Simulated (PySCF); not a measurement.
**Do core-level shifts follow atomic charges?**

Compound: C6H5FO.
SMILES with atom numbers: `[OH:1][c:2]1[cH:3][cH:4][cH:5][cH:6][c:7]1[F:8]`

Structure used (PBE0-D3(BJ)/def2-SVP), in Å, numbered top down from 1:
```
atom  x, y, z in Å
O1     2.3350   -0.0403   -0.4303
C2     1.0160   -0.2607   -0.2882
C3     0.4205   -1.4032   -0.8222
C4    -0.9491   -1.6151   -0.6706
C5    -1.7413   -0.6939    0.0133
C6    -1.1568    0.4528    0.5544
C7     0.2027    0.6490    0.3967
F8     0.8094    1.7389    0.9013
H9     2.5485    0.7949    0.0050
H10    1.0541   -2.1146   -1.3550
H11   -1.4006   -2.5145   -1.0945
H12   -2.8133   -0.8628    0.1291
H13   -1.7396    1.1996    1.0968
```

Binding energies: delta-SCF UKS SCAN, pcX-2 on the ionised atom, pcseg-1 elsewhere, spin-free X2C in PySCF. Charges: PBE0/pcSseg-1 ground-state density, for the ionised atom.

| atom | environment | C 1s (eV) | Mulliken (e) | IAO (e) | Hirshfeld (e) | ESP (e) |
| --- | --- | --- | --- | --- | --- | --- |
| C5 | aromatic CH carbon | 290.35 | -0.086 | -0.167 | -0.060 | -0.185 |
| C3 | aromatic CH carbon | 290.41 | -0.106 | -0.186 | -0.066 | -0.280 |
| C4 | aromatic CH carbon | 290.46 | -0.071 | -0.150 | -0.052 | -0.173 |
| C6 | aromatic CH carbon | 290.66 | -0.135 | -0.183 | -0.067 | -0.246 |
| C2 | aromatic carbon bearing oxygen | 292.30 | +0.088 | +0.183 | +0.059 | +0.304 |
| C7 | aromatic C–F carbon | 292.62 | +0.292 | +0.226 | +0.059 | +0.163 |

Task: Give the correlation coefficient and slope of binding energy on charge for each scheme.

Result: IAO: r = 0.99, slope 5.3 eV per e; Hirshfeld: r = 0.98, slope 16.4 eV per e; ESP: r = 0.94, slope 4.0 eV per e; Mulliken: r = 0.93, slope 5.9 eV per e. On 6 points no scheme stands out.

Task: The point-charge model writes a binding energy as kq + V + constant, with V the potential of the other atoms' charges at the site. What does it give with the IAO charges?

Result: V = Σ 14.40 eV Å × q/r over all other atoms: +1.14 eV at C5, +2.04 eV at C3, +0.87 eV at C4, +2.32 eV at C6, -3.20 eV at C2, -3.33 eV at C7. Fitting binding energy − V to q gives k = 18.3 eV per e and leaves an rms residual of 0.26 eV, against 0.13 eV for the fit on q alone. The model has no term for differences in relaxation between sites.

One conformer (not necessarily the lowest) at the PBE0-D3(BJ)/def2-SVP geometry, without solvent, vibrations or thermal averaging.

Of two timed runs behind this (inputs of 13 atoms), the shorter took 16 s of wall time and the longer 1.7 min, on one thread (processor not recorded). Among them: PBE0/pcSseg-1 NMR shielding, 16 s.
